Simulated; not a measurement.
Reactions of C3H5ClO (`C=C(Cl)OC`).

Program: an electronic-structure code. Geometries: PBE0-D4/def2-TZVP. ΔE: electronic, gas phase. CCSD(T)/CBS is the MP2 limit (def2-TZVPP, def2-QZVPP) plus CCSD(T) − MP2 in def2-TZVPP, frozen cores. This one scheme is used for every species. DFT in def2-TZVPP. B3LYP here is the variant with VWN-RPA as its local correlation; programs differ in this. def2 core potentials past Kr. For I outer-core shells are correlated without core-valence functions, which leaves a few kJ/mol of doubt a bond. One conformer a species, not always the lowest.

| reaction | PBE0-D4 (kJ/mol) | B3LYP-D4 (kJ/mol) | PBE-D4 (kJ/mol) | ωB97X-V (kJ/mol) | CCSD(T)/CBS(def2) (kJ/mol) |
| --- | --- | --- | --- | --- | --- |
| `C=C(Cl)OC` + SiH₄ → `C=C([SiH3])OC` + HCl | -52 | -52 | -48 | -52 | -58 |
| `C=C(Cl)OC` + H₂ → `C=COC` + HCl | -81 | -80 | -72 | -83 | -85 |
| `C=C(Cl)OC` + H₂ → `C=CCl` + CH₃OH | -63 | -61 | -54 | -63 | -69 |
| `C=C(Cl)OC` + `O[SiH]([SiH3])S` → `CO[SiH]([SiH3])S` + `C=C(O)Cl` | 2 | 3 | 3 | 2 | 5 |
| `C=C(Cl)OC` + `COB(O)F` → `COB(F)OC` + `C=C(O)Cl` | 10 | 12 | 12 | 10 | 12 |
| `C=C(Cl)OC` + HI → `C=C(Cl)I` + CH₃OH | 15 | 14 | 13 | 18 | 2 |

Largest T1 diagnostic: 0.013, for `C=C([SiH3])OC`.

Wall-clock times of runs on species here (2 to 13 atoms): PBE-D4/def2-TZVPP single point (15 runs), 0.1 to 14 s each; CCSD(T)/def2-TZVPP single point (15 runs), 0.1 s to 7.9 min each. They ran on 2 to 4 threads of various AMD EPYC, Arm Neoverse and Intel Xeon processors (where recorded). Some hosts were shared with other jobs. The program was a development build.
